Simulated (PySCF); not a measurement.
Input for PySCF:
```python
from pyscf import gto, scf, dft

mol = gto.Mole()
mol.atom = '''
    C    -1.78585187   -0.11350895    0.03121048
    Te    0.32967253    0.01682145   -0.00433466
    H    -2.16148071   -0.84754375   -0.69940252
    H    -2.16932593   -0.24143550    1.05604311
    H    -2.09705358    0.89531761   -0.31850103
'''
mol.basis = 'def2-tzvp'
mol.ecp = {'Te': 'def2-tzvp'}
mol.charge = 1
mol.verbose = 4
mol.build()

mf = dft.RKS(mol)
mf.xc = 'b3lyp'
mf = mf.density_fit(auxbasis='def2-universal-jkfit')
mf.kernel()
mf.analyze()
```

The input runs CH3Te+ as a closed-shell singlet. Two electrons share a nearly degenerate pair of Te 5p orbitals, so the triplet, which was not run, is likely the ground state. The energies and orbital levels below are those of the singlet.

Question: What is the computed number of basis functions (DF-B3LYP/def2-TZVP run with PySCF)?

Answer: 99

Question: Predict the nuclear repulsion energy from DF-B3LYP/def2-TZVP.

Answer: 59.6433 Eh

Question: Give the HOMO-LUMO gap at the level DF-B3LYP/def2-TZVP.

Answer: 0.74 eV

Question: Give the HOMO energy at the level DF-B3LYP/def2-TZVP.

Answer: -12.78 eV

Question: What is the computed total energy (DF-B3LYP/def2-TZVP)?

Answer: -307.6702 Eh
